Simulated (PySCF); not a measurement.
Compound: C₄H₃NO₃.
Structure used (PBE0-D3(BJ)/def2-SVP), in Å, numbered top down from 1:
```
atom  x, y, z in Å
O1     2.546   -0.979   -0.753
N2     2.026   -0.059   -0.167
O3     2.592    0.877    0.360
C4     0.598   -0.051   -0.072
C5    -0.243    0.837    0.535
C6    -1.547    0.320    0.300
C7    -1.373   -0.827   -0.426
O8    -0.069   -1.054   -0.653
H9     0.058    1.731    1.073
H10   -2.495    0.742    0.627
H11   -2.063   -1.559   -0.837
```

The closed-shell ground state was solved at several levels (PySCF, density fitting, gas phase, non-relativistic).

| level | basis functions | total energy (Eh) | HOMO (eV) | LUMO (eV) | gap (eV) | dipole (D) |
| --- | --- | --- | --- | --- | --- | --- |
| PBE0/6-31G | 78 | -433.8798 | -7.90 | -2.48 | 5.42 | 5.41 |
| PBE0/STO-3G | 43 | -428.3373 | -4.69 | 0.98 | 5.67 | 3.20 |
| PBE/pcSseg-1 | 151 | -434.0333 | -6.79 | -3.31 | 3.48 | 4.77 |
| PBE0/pcSseg-1 | 151 | -434.0084 | -7.88 | -2.53 | 5.35 | 5.02 |
| PBE0/6-31G* | 118 | -434.0454 | -7.56 | -2.16 | 5.40 | 4.92 |

Question: What might PBE0/6-311+G(2d,p) (234 basis functions) give for the same quantities?

Answer: Total energy -434.1836 Eh, HOMO -7.81 eV, LUMO -2.61 eV, gap 5.20 eV, dipole 5.11 D.

Question: Over all these levels, which gives the widest orbital gap and which the narrowest?

Answer: PBE0/STO-3G (global hybrid, 25 % exact exchange) has the widest, 5.67 eV, and PBE/pcSseg-1 (GGA) the narrowest, 3.48 eV. Functional and basis both differ between the two, so the spread mixes both effects.

Question: How much does the basis alone move the frontier levels among the 5 PBE0 rows (the withheld one included)?

Answer: The HOMO by 3.21 eV and the LUMO by 3.59 eV. By rising basis size (HOMO, LUMO in eV): STO-3G -4.69, 0.98; 6-31G -7.90, -2.48; 6-31G* -7.56, -2.16; pcSseg-1 -7.88, -2.53; 6-311+G(2d,p) -7.81, -2.61.

Question: How far do the dipole and the HOMO energy spread over the levels?

Answer: The dipole runs from 3.20 to 5.41 D (mean 4.74 D) and the HOMO from -7.90 to -4.69 eV.

Wall times with 11 atoms in the input: PBE0/STO-3G NMR shielding, 6.8 s; PBE0/6-31G NMR shielding, 11 s; PBE0/6-31G* NMR shielding, 16 s; PBE0/pcSseg-1 NMR shielding, 20 s; PBE/pcSseg-1 NMR shielding, 31 s; PBE0/6-311+G(2d,p) NMR shielding, 34 s. They ran on one thread of AMD EPYC 7R43. The times give a sense of scale, and aren't a controlled comparison. The hosts were shared, so the times are rough.
